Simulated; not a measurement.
BCl2Et (C2H5BCl2). The state is a singlet with charge 0. Geometry r2SCAN-D4/def2-SVP, basis def2-TZVP.

```tsv
run	HOMO (eV)	LUMO (eV)
A	-11.60	1.00
B	-8.42	-1.68
C	-7.32	-2.07
D	-11.09	0.78
E	-8.82	-1.30
F	-7.44	-2.25
```

LC-ωPBE has ω = 0.4 bohr⁻¹. HSE06 is defined as in plane-wave codes, on full-range PBE exchange.

**Question.** The runs used BLYP, HSE06, LC-ωPBE, PBE, PBE0, ωB97M-V. Estimate which is which.

**Answer.** A LC-ωPBE (range-separated); B HSE06 (range-separated); C BLYP (0 % exact exchange); D ωB97M-V (range-separated); E PBE0 (25 % exact exchange); F PBE (0 % exact exchange). Exact exchange lowers occupied and raises empty levels; among semilocal functionals meta-GGAs tend to open the gap a little, and such runs are hard to tell apart. The gap grows from 5.19 eV (PBE) to 12.60 eV (LC-ωPBE).

Cost: 6 timed runs behind this (inputs of 10 atoms) took 4.4 to 13 s of wall time each (median 5.2 s), on 4 threads of Intel Xeon at 2.5 GHz. The hosts were shared with other jobs. The program was a development build.
